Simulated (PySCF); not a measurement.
**Working out the ionisation energy of Rn**

Rn [Rn] (1S) → Rn⁺ [Xe] 4f14 5d10 6s2 6p5 (2P). All numbers are calculated (PySCF 2.14, a scalar-relativistic core potential, in aug-cc-pwCVTZ-PP with ECP60MDF). Frozen: nothing. Energies in hartree (1 hartree = 27.21139 eV):

```json
{"part": "UHF", "Rn (lower)": "-287.542782", "Rn⁺ (upper)": "-287.148086"}
{"part": "MP2 opposite-spin", "Rn (lower)": "-0.585607", "Rn⁺ (upper)": "-0.562719"}
{"part": "MP2 same-spin", "Rn (lower)": "-0.312879", "Rn⁺ (upper)": "-0.299387"}
```

Problem. What does Hartree-Fock give?

Solution. (-287.148086) − (-287.542782) = 0.394696 hartree = 10.740 eV.

Problem. What do MP2 and SCS-MP2 (6/5 opposite-spin, 1/3 same-spin) give?

Solution. The opposite-spin parts differ by 0.623 eV and the same-spin parts by 0.367 eV. MP2: 10.740 + (0.623) + (0.367) = 11.730 eV. SCS-MP2: 10.740 + 1.2 × (0.623) + (0.367)/3 = 11.610 eV.

Reference: 10.748 eV (measured; NIST Atomic Spectra Database, ionization energies), between the lowest levels; spin-orbit coupling is absent from the calculation.

What remains against the reference includes basis incompleteness and correlation beyond second order.
